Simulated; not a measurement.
Ligand exchange: BH2I + C2H6S → BH2(SH) + C2H5I

Species: BH2I `BI`, singlet; C2H6S `CCS`, singlet; BH2(SH), singlet; C2H5I (iodoethane) `CCI`, singlet. The partners trade I for SH: B–I and C–SH bonds give way to B–SH and C–I.

Shapes, held fixed at every level: PBE0-D4/def2-TZVP. Flexible molecules stand in one conformer, not always the lowest. Programs: an electronic-structure code. The zero-point and thermal change to 298 K, harmonic and unscaled (PBE0-D4/def2-TZVP), is +1.4 kJ/mol.

```tsv
level	kind	ΔH(298 K) (kJ/mol)	less CCSD(T)/def2-TZVPP	core time (sum over the molecules)
SPW92/def2-TZVPP	LDA	-39.0	-4.2	8.8 s
r2SCAN-D4/def2-TZVPP	meta-GGA	-38.0	-3.2	27 s
B3LYP-D4/def2-TZVPP	global hybrid	-38.3	-3.5	20 s
wB97M-V/def2-TZVPP	range-separated hybrid	-35.5	-0.7	56 s
wB97X-V/def2-TZVPP	range-separated hybrid	-33.7	+1.1	42 s
B2PLYP/def2-TZVPP	double hybrid	-36.6	-1.8	28 s
MP2/def2-SVP	perturbation theory	-36.6	-1.8	–
CCSD(T)/def2-TZVPP	coupled cluster or CI	-34.8	0.0	3.9 min
```

The highest level, CCSD(T)/def2-TZVPP, gives ΔH(298 K) = -34.8 kJ/mol; the levels span -39.0 to -33.7. The column of differences is taken from that level and isn't an error. No measured value is set beside it here. For atoms past krypton def2 sets carry core potentials with scalar relativity. Correlated rows may include outer-core shells of I, which these sets cover unevenly. Core time is wall time times threads, on shared x86 and Arm servers, and rough.

Timing: 36 timed runs behind this (inputs of 4 to 9 atoms) took 0.3 to 51 s of wall time each (median 1.9 s), on 2 to 4 threads of various AMD EPYC, Arm Neoverse and Intel Xeon processors (where recorded). For example: CCSD(T)/def2-SVP single point (4 runs), 0.3 to 1.9 s each; PBE0-D4/def2-TZVP vibrational analysis (4 runs), 7.5 to 51 s each. This isn't a like-for-like benchmark. Some hosts were shared with other jobs. The program was a development build.
